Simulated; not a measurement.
Rg, configuration [Rn] 5f14 6d10 7s1 (a chosen configuration; the ground configuration is not known).

Method: Dirac Kohn-Sham, PBE, spin-unpolarised, spherical densities, finite nucleus; Fermi nuclear charge, rms radius 6.05 fm (estimated from 0.836 A^(1/3) + 0.57 fm); computed with a radial shooting solver on a logarithmic mesh with Libxc functionals.

Energy parts (eV):
part                       energy
total                 -1257095.07
kinetic                1775741.53
electron-nucleus      -3464372.86
Hartree                 450322.10
exchange-correlation    -18785.84

Orbitals (lengths in bohr, moments of r in powers of bohr):
| orbital | occ. | eigenvalue (eV) | <r^2> | <r> | <1/r> | small-component weight |
|---|---|---|---|---|---|---|
| 1s1/2 | 2 | -186712.0 | 0.0001456 | 0.009997 | 181.6 | 2.01e-01 |
| 2s1/2 | 2 | -37754.80 | 0.002070 | 0.04099 | 48.51 | 4.95e-02 |
| 2p1/2 | 2 | -36794.19 | 0.001336 | 0.03187 | 49.16 | 5.02e-02 |
| 2p3/2 | 4 | -26495.29 | 0.002484 | 0.04508 | 28.44 | 3.81e-02 |
| 3s1/2 | 2 | -10079.55 | 0.01367 | 0.1085 | 17.03 | 1.74e-02 |
| 3p1/2 | 2 | -9603.928 | 0.01193 | 0.1003 | 17.09 | 1.75e-02 |
| 3p3/2 | 4 | -7120.267 | 0.01790 | 0.1239 | 11.58 | 1.39e-02 |
| 3d3/2 | 4 | -6367.424 | 0.01311 | 0.1056 | 11.48 | 1.38e-02 |
| 3d5/2 | 6 | -5937.956 | 0.01463 | 0.1120 | 10.64 | 1.30e-02 |
| 4s1/2 | 2 | -2855.482 | 0.06154 | 0.2330 | 7.246 | 6.76e-03 |
| 4p1/2 | 2 | -2622.200 | 0.05968 | 0.2284 | 7.176 | 6.69e-03 |
| 4p3/2 | 4 | -1917.696 | 0.08383 | 0.2715 | 5.303 | 5.30e-03 |
| 4d3/2 | 4 | -1552.809 | 0.07971 | 0.2630 | 5.135 | 5.07e-03 |
| 4d5/2 | 6 | -1437.859 | 0.08661 | 0.2745 | 4.837 | 4.79e-03 |
| 4f5/2 | 6 | -958.7030 | 0.07446 | 0.2539 | 4.622 | 4.43e-03 |
| 4f7/2 | 8 | -925.0312 | 0.07750 | 0.2593 | 4.511 | 4.31e-03 |
| 5s1/2 | 2 | -726.9441 | 0.2392 | 0.4622 | 3.340 | 2.54e-03 |
| 5p1/2 | 2 | -623.1160 | 0.2484 | 0.4700 | 3.240 | 2.43e-03 |
| 5p3/2 | 4 | -423.3692 | 0.3461 | 0.5552 | 2.514 | 1.87e-03 |
| 5d3/2 | 4 | -271.6525 | 0.3929 | 0.5888 | 2.309 | 1.63e-03 |
| 5d5/2 | 6 | -243.2097 | 0.4280 | 0.6146 | 2.186 | 1.52e-03 |
| 5f5/2 | 6 | -65.5155 | 0.6101 | 0.7233 | 1.801 | 1.08e-03 |
| 5f7/2 | 8 | -59.6926 | 0.6410 | 0.7411 | 1.753 | 1.04e-03 |
| 6s1/2 | 2 | -124.7342 | 1.016 | 0.9544 | 1.470 | 7.35e-04 |
| 6p1/2 | 2 | -88.0739 | 1.172 | 1.023 | 1.356 | 6.40e-04 |
| 6p3/2 | 4 | -48.1560 | 1.801 | 1.266 | 1.037 | 4.21e-04 |
| 6d3/2 | 4 | -8.1692 | 3.648 | 1.761 | 0.7435 | 2.18e-04 |
| 6d5/2 | 6 | -5.4457 | 4.511 | 1.944 | 0.6744 | 1.80e-04 |
| 7s1/2 | 1 | -8.3909 | 7.573 | 2.577 | 0.4980 | 9.51e-05 |
| 7p1/2 | 0 | -2.3586 | 15.02 | 3.562 | 0.3613 | 4.65e-05 |

The highest occupied level is 6d5/2 at -5.446 eV. The electron density at the nucleus is 3.199e+07 e/bohr^3. The density falls to 0.001 e/bohr^3 at r = 4.37 bohr.

Run time: the calculation behind this needed 0.25 s of wall time on one thread (processor not recorded).
